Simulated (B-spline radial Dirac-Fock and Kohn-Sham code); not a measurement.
**Satellites and hypersatellites of the K lines of Mt⁸¹⁺**

System: meitnerium as Mt⁸¹⁺, configuration [Ar] 3d10 (predicted ground configuration).

Calculated with an atomic code on a B-spline grid, using Dirac-Fock (average of configuration) total-energy differences with a finite nucleus, the Breit interaction including its frequency dependence, and self-energy and vacuum-polarisation corrections. Each two-hole energy is an average over J within one jj subconfiguration, not an observable level; in light atoms, where LS coupling holds, the j-resolved values are not observed lines, and for a K spectator the Kα1 hypersatellite is nearly forbidden. No correlation.

Lines without a spectator: Kα2 (K-L2) 142745.4 eV, Kα1 (K-L3) 151983.8 eV, Kβ3 (K-M2) 168740.2 eV, Kβ1 (K-M3) 171082.9 eV. Shifts in eV with one spectator hole (a dash: not computed, or left out as unreliable):

```tsv
spectator hole	Kα2	Kα1	Kβ3	Kβ1
K (1s)	+1963.5	+2350.0	+2632.2	+2730.7
L2 (2p1/2)	+317.7	+509.0	–	+793.9
L3 (2p3/2)	+122.4	+177.5	+382.5	–
M2 (3p1/2)	–	+100.3	+154.0	+188.4
M3 (3p3/2)	+26.76	–	+90.0	+102.0
M4 (3d3/2)	+8.21	+10.52	–	–
M5 (3d5/2)	+1.40	+11.23	–	–
```
